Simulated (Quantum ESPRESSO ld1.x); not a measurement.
Cf XXIX, configuration [Xe] 4f14 5d2. Calculated with ld1.x of Quantum ESPRESSO 7.5: scalar-relativistic Kohn-Sham, revPBE, spin-unpolarised, spherical densities, point nucleus.

X-ray form factor f0, the Fourier transform of the density (f0(0) = 70):

sin(theta)/lambda (1/angstrom),f0 (electrons)
0.05,69.849
0.1,69.399
0.15,68.663
0.2,67.657
0.25,66.407
0.3,64.941
0.4,61.492
0.5,57.585
0.6,53.486
0.8,45.538
1,38.679
1.25,31.883
1.5,26.649
2,19.398

Time and hardware: the run behind this took 0.73 s on one thread of Intel Xeon at 2.6 GHz. The host was shared with other jobs.
